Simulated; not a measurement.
Calculated with an electronic-structure code (gas phase, PBE0-D4/def2-TZVP geometries, no zero-point term in ΔE). CCSD(T)/CBS adds triple-zeta CCSD(T) − MP2 to the extrapolated MP2 energy (def2 sets, frozen cores). Functionals use def2-TZVPP. Elements past krypton have def2 core potentials. For Sn outer-core shells are correlated without core-valence functions, which leaves a few kJ/mol of doubt a bond.

Reaction (formal exchange of groups at the Sn–B bond): `C[B]([SiH3])[SnH3]` + `C=CF` → `C=[CH][SnH3]` + `CB(F)[SiH3]`

```json
{"level": "PBE-D4", "ΔE (eV)": "-1.84"}
{"level": "r2SCAN-D4", "ΔE (eV)": "-1.95"}
{"level": "PBE0-D4", "ΔE (eV)": "-1.90"}
{"level": "ωB97X-V", "ΔE (eV)": "-2.00"}
{"level": "r2SCAN", "ΔE (eV)": "-1.95"}
{"level": "MP2/def2-TZVPP", "ΔE (eV)": "-2.14"}
{"level": "CCSD(T)/def2-TZVPP", "ΔE (eV)": "-2.06"}
{"level": "HF/CBS(def2)", "ΔE (eV)": "-2.16"}
```

(1) What does CCSD(T)/CBS give? (An estimate is asked.)

Largest T1 diagnostic among the species: 0.014.

Answers

(1) The calculation gave: -2.04 eV. The listed levels differ from it by 0.20, 0.09, 0.14, 0.04, 0.09, -0.10, -0.02, -0.12 eV.

From PBE to PBE0 (25 % exact exchange), in def2-TZVPP and without D4, ΔE moves by −0.05 eV. The D4 term adds +0.04 eV with B3LYP and +0.03 eV with PBE0; it sums over pairs of atoms, weighted by their polarisabilities, and B3LYP, whose exchange is more repulsive, gets the larger term.

B3LYP here is the variant with VWN-RPA as its local correlation; programs differ in this.

CCSD(T)/CBS has its own doubt, a few kJ/mol and more with outer-core shells, so smaller differences from it don't rank the levels.

Wall times of runs on species here (6 to 13 atoms): PBE-D4/def2-TZVPP single point (4 runs), 1.1 to 3.5 s each; r2SCAN-D4/def2-TZVPP single point (4 runs), 2.2 to 6.5 s each; PBE0-D4/def2-TZVP relaxation (4 runs), 8 to 91 s each; CCSD(T)/def2-TZVPP single point (4 runs), 9 s to 5.5 min each. They ran on 2 to 4 threads of Arm Neoverse V1 (where recorded). Some hosts were shared, so the times are rough. The program was a development build.
